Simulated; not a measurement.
# Worked example: C2H7GaO3 + AuOH → CH5GaO3 + CH3AuO

Species: C2H7GaO3 `C[O][Ga]([OH])[O]C`, singlet; AuOH `[OH][Au]`, singlet; CH5GaO3 `C[O][Ga]([OH])[OH]`, singlet; CH3AuO `C[O][Au]`, singlet. The partners trade CH3 for H; both sit on O, so the bond types are kept.

Shapes, held fixed at every level: PBE0-D4/def2-TZVP. Programs: an electronic-structure code. Electronic energies: no zero-point or thermal term.

At CCSD(T)/def2-TZVPP; 1 Eh = 2625.50 kJ/mol:

```
 species   energy (Eh)
C2H7GaO3  -2229.207954
    AuOH   -211.078616
 CH5GaO3  -2189.990988
  CH3AuO   -250.298408
```

Question: Work out ΔE of the reaction at this level.

Answer: 
1. Products less reactants: (-2189.990988) + (-250.298408) − [(-2229.207954) + (-211.078616)] = -0.002826 Eh = -7.4 kJ/mol.

Other levels give -12.6 (r2SCAN-D4/def2-TZVPP) to -1.1 kJ/mol (HF/def2-TZVPP). No measured value is set beside it here. T1 is large for AuOH, CH3AuO, so single-reference values are less sure there. For atoms past krypton def2 sets carry core potentials with scalar relativity. Relativity is left out for Ga unless named. Correlated rows may include outer-core shells of Au, Ga, which these sets cover unevenly.

Cost: 30 timed runs behind this (inputs of 3 to 13 atoms) took 1.1 to 18 s of wall time each (median 4 s), on 2 threads of AMD EPYC 7R13 (where recorded), plus one NVIDIA H100 GPU for 8 of the runs. Some hosts and some GPUs were shared, so the times are rough. The program was a development build.
